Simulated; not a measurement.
`C=CB(C)[SiH3]` + `BN(C)[SiH3]` → `BN([SiH3])CC=C` + `CB[SiH3]`  (formal exchange of groups at a C–B bond)

Computed with an electronic-structure code on PBE0-D4/def2-TZVP structures; ΔE is electronic, products minus reactants. CCSD(T)/CBS adds triple-zeta CCSD(T) − MP2 to the extrapolated MP2 energy (def2 sets, frozen cores). One conformer a species, not always the lowest.

`C=CB(C)[SiH3]`:

```xyz
14

C     2.323   -0.064    0.283
C     1.143   -0.676    0.429
B    -0.196    0.018    0.079
C    -0.377    1.567    0.145
Si   -1.764   -1.123   -0.517
H     2.388    0.980   -0.007
H     3.269   -0.581    0.419
H     1.162   -1.733    0.695
H     0.545    2.147    0.236
H    -0.966    1.763    1.055
H    -0.981    1.971   -0.672
H    -1.743   -1.213   -2.009
H    -1.719   -2.519    0.006
H    -3.084   -0.536   -0.141
```

`BN(C)[SiH3]`:

Cartesian coordinates in Å:
```
B -0.627 -1.506 0.185
N -0.170 -0.200 0.004
C -1.053 0.869 -0.449
Si 1.492 0.261 0.302
H 0.139 -2.347 0.559
H -1.779 -1.761 -0.036
H -2.058 0.477 -0.603
H -1.105 1.677 0.289
H -0.700 1.300 -1.392
H 2.079 0.821 -0.946
H 2.255 -0.923 0.752
H 1.528 1.332 1.335
```

`BN([SiH3])CC=C`:

```xyz
16

B     0.422   -0.340    2.251
N    -0.074    0.024    0.998
Si   -0.369    1.704    0.577
C    -0.333   -0.973   -0.046
C     0.542   -0.776   -1.242
C     0.090   -0.552   -2.467
H     0.628    0.510    3.069
H     0.634   -1.498    2.486
H    -1.625    1.768   -0.218
H     0.731    2.273   -0.242
H    -0.508    2.478    1.831
H    -0.157   -1.961    0.390
H    -1.383   -0.927   -0.353
H     1.614   -0.813   -1.055
H     0.762   -0.418   -3.306
H    -0.975   -0.499   -2.674
```

`CB[SiH3]`:

Cartesian coordinates in Å:
```
C 0.447 1.130 -1.009
B -0.188 0.600 0.302
Si -0.372 -1.354 0.770
H 1.497 1.315 -0.714
H 0.068 2.098 -1.345
H 0.489 0.427 -1.842
H -0.565 1.396 1.120
H 0.140 -1.643 2.140
H 0.312 -2.274 -0.184
H -1.826 -1.695 0.762
```

| level | ΔE (eV) |
| --- | --- |
| SCS-MP2/def2-TZVPP | 0.49 |
| HF/def2-QZVPP | 0.47 |

(1) What does CCSD(T)/CBS give? (Best estimate.)

Largest T1 diagnostic among the species: 0.012.

Answers

(1) Computed: +0.50 eV. The listed levels differ from it by -0.01, -0.03 eV.

CCSD(T)/CBS has its own doubt, a few kJ/mol and more with outer-core shells, so smaller differences from it don't rank the levels.

Wall-clock times of runs on species here (10 to 16 atoms): PBE0-D4/def2-TZVPP single point (4 runs), 2 to 4.9 s each; MP2/def2-QZVPP single point (4 runs), 18 to 41 s each; PBE0-D4/def2-TZVP relaxation (4 runs), 19 to 63 s each; PBE0-D4/def2-TZVP vibrational analysis (3 runs), 1.8 to 3.8 min each; CCSD(T)/def2-TZVPP single point (4 runs), 52 s to 11 min each. They ran on 2 to 4 threads of AMD EPYC 9R45 or Arm Neoverse V1 (where recorded). Some hosts were shared, so the times are rough. The program was a development build.
